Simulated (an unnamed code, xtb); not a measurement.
One start relaxed at several levels (xtb for GFN2-xTB, else the unnamed code in def2-TZVP with def2 ECPs; the unnamed code runs restricted): [HfF3]+, start shape: pyramidal, angles summing to 284°.

```xyz
4

Hf     0.2807     0.5950     0.6263
F     -0.1959     1.2274    -1.5175
F     -1.6362    -0.6221     0.8852
F      1.5514    -1.2004     0.0060
```
Charge +1, spin multiplicity 1.

Bonds are judged by distance (1.2 times the sum of covalent radii, 1.32 for bridging hydrogen, 1.5 where pieces are held stiffly; atoms across a flat four-ring of two O, N, S or halogen bridges, and doubly bridged s-block atoms, are not joined).

| level | first stationary point | lowering from it (kcal/mol) | final structure | point group | F–Hf bonds (Å) | lowest mode (cm⁻¹) | rough cost (core-s, shared machine) |
|---|---|---|---|---|---|---|---|
| GFN2-xTB | minimum | 0.0 | same bonds, pyramidal, angles summing to 290° | C3v | 1.862 | 140 | - |
| B3LYP (VWN5)-D3(BJ) | minimum | 0.0 | same bonds, pyramidal, angles summing to 326° | C3v | 1.852 | 134 | 60 |

Spin–orbit coupling is left out, which matters for heavy atoms.
